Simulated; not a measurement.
The numbers below are computed, except where a source is named.
Li III, configuration 1s1. Level of theory: Dirac Kohn-Sham, BLYP, spin-unpolarised, spherical densities, point nucleus (a radial shooting solver on a logarithmic mesh with Libxc functionals).

Normalised radial functions P(r) = r R(r) (large component), r in bohr:

r         1s1/2
0.02117  0.2045
0.02465  0.2356
0.02869  0.2709
0.0334   0.3108
0.03889  0.3559
0.04527  0.4063
0.0527   0.4624
0.06135  0.5243
0.07142  0.5919
0.08315  0.6649
0.0968   0.7426
0.1127   0.8238
0.1312   0.9066
0.1527   0.9888
0.1778   1.0671
0.207    1.1375
0.241    1.1955
0.2805   1.2361
0.3266   1.2540
0.3802   1.2447
0.4461   1.2015
0.5194   1.1273
0.6046   1.0224
0.7039   0.8915
0.8195   0.7430
0.954    0.5879
1.111    0.4382
1.293    0.3050
1.505    0.1960
1.752    0.1146
2.04     0.0597

1s1/2: eigenvalue -99.292 eV, 0 radial nodes, <r> = 0.515 bohr, 90 % of the charge inside 0.921 bohr.

The calculation behind this needed 0.02 s of wall time on one thread of Arm Neoverse V2. The host was shared, so the time is rough.
